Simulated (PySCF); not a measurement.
Several orderings of computed values.

Each SMILES stands for a single optimised conformer of the isolated species (atoms past krypton carry core potentials, spin–orbit coupling is left out); the electronic structure was computed with PySCF and density fitting.

The conformers computed, where there is a choice (atom-mapped SMILES and torsion angles):
- `[F:1][CH2:2]/[CH:3]=[N:4]/[c:5]1[cH:6][cH:7][cH:8][cH:9][cH:10]1`: F1–C2–C3–N4 178°, C3–N4–C5–C6 -42°
- `[CH2:1]=[N:2][C@H:3]([CH3:4])[CH2:5][CH2:6][CH3:7]`: C1–N2–C3–C4 -115°, N2–C3–C5–C6 -62°, C3–C5–C6–C7 -179°
- `[NH3+:1][B@@H-:2]([PH2:3])[Cl:4]`: H–P3–B2–N1 90°, H–P3–B2–N1 -174°

The conformers of `CCN1CCCC1` and `FC(F)(F)C1=COCCC1` aren't listed.

**Question.** Rank by smallest rotational constant, lowest first (PBE0-D3(BJ)/def2-SVP).
A. `N#CC1=Cc2cccc3cccc1c23` (C13H7N)
B. `[H][Ge]([H])([CH3])[Br]` (CH5BrGe)
C. `C=N[C@H](C)CCC` (C6H13N)
D. `[NH3+][B@@H-](P)Cl` (BClH6NP)
E. `FCBr` (CH2BrF)
F. `CC(F)=C=S` (C3H3FS)
G. `FC/C=N/C1=CC=CC=C1` (C8H8FN)

**Answer.** A (0.429 GHz), G (0.524 GHz), C (1.190 GHz), B (1.641 GHz), F (1.771 GHz), D (1.928 GHz), E (3.512 GHz).

**Question.** Rank by HOMO energy, lowest first (CAM-B3LYP/def2-SVPD at PBE0-D3(BJ)/def2-SVP geometries).
A. `C1CCCNCC1`
B. `FC(F)(F)C1=COCCC1`
C. `C[C]#[W]([F])([F])[F]`
D. `N#CC1=Cc2cccc3cccc1c23`
E. `CCN1CCCC1`

**Answer.** C (-8.74 eV), B (-8.41 eV), D (-8.10 eV), A (-7.81 eV), E (-7.49 eV).

**Question.** Give the two extremes of that set in hartree.

**Answer.** `C[C]#[W]([F])([F])[F]`: -0.321 Eh; `CCN1CCCC1`: -0.275 Eh.

**Question.** Rank by HOMO–LUMO gap, lowest first (CAM-B3LYP/def2-SVPD at PBE0-D3(BJ)/def2-SVP geometries).
A. `C1CCCCCN1`
B. `C[C]#[W]([F])([F])[F]`
C. `N#CC1=Cc2cccc3cccc1c23`
D. `C=N[C@H](C)CCC`

**Answer.** C (6.14 eV), B (8.16 eV), A (9.18 eV), D (9.54 eV).

**Question.** Rank by lowest singlet excitation, highest first (TDDFT CAM-B3LYP/def2-SVPD at PBE0-D3(BJ)/def2-SVP geometries).
A. `C=N[C@H](C)CCC`
B. `C[C]#[W]([F])([F])[F]`
C. `N#CC1=CC2=C3C(=CC=C2)C=CC=C13`
D. `C1=C(C(F)(F)F)CCCO1`
E. `CCN1CCCC1`
F. `C1CCNCCC1`

**Answer.** D (6.41 eV), E (6.13 eV), F (5.98 eV), A (4.93 eV), B (3.50 eV), C (3.26 eV).

**Question.** By how much do the two ends of that ranking differ?

**Answer.** By 3.15 eV, between `FC(F)(F)C1=COCCC1` and `N#CC1=Cc2cccc3cccc1c23`.

**Question.** Rank by lowest triplet excitation (Tamm–Dancoff), lowest first (TDA CAM-B3LYP/def2-SVPD at PBE0-D3(BJ)/def2-SVP geometries).
A. `CCN1CCCC1`
B. `C[C]#[W]([F])([F])[F]`
C. `C=N[C@H](C)CCC`
D. `N#CC1=Cc2cccc3cccc1c23`

**Answer.** D (2.30 eV), B (3.04 eV), C (4.11 eV), A (5.89 eV).

**Question.** Rank by vertical ionisation energy, lowest first (ΔSCF CAM-B3LYP/def2-SVPD at PBE0-D3(BJ)/def2-SVP geometries).
A. `C[C]#[W]([F])([F])[F]`
B. `C1CCCNCC1`
C. `C=N[C@H](C)CCC`
D. `CCN1CCCC1`

**Answer.** D (8.14 eV), B (8.57 eV), C (9.52 eV), A (9.66 eV).

**Question.** Give the two extremes of that set in kJ/mol.

**Answer.** `CCN1CCCC1`: 785 kJ/mol; `C[C]#[W]([F])([F])[F]`: 932 kJ/mol.

Wall times: PBE0-D3(BJ)/def2-SVP geometry optimisation (7 runs, 5 to 21 atoms), 11 s to 5.3 min each; TDDFT CAM-B3LYP/def2-SVPD (6 runs, 9 to 21 atoms), 78 s to 3.1 min each. They ran on one thread of various Arm Neoverse processors (where recorded). The times give a sense of scale, and aren't a controlled comparison. Some hosts were shared with other jobs.
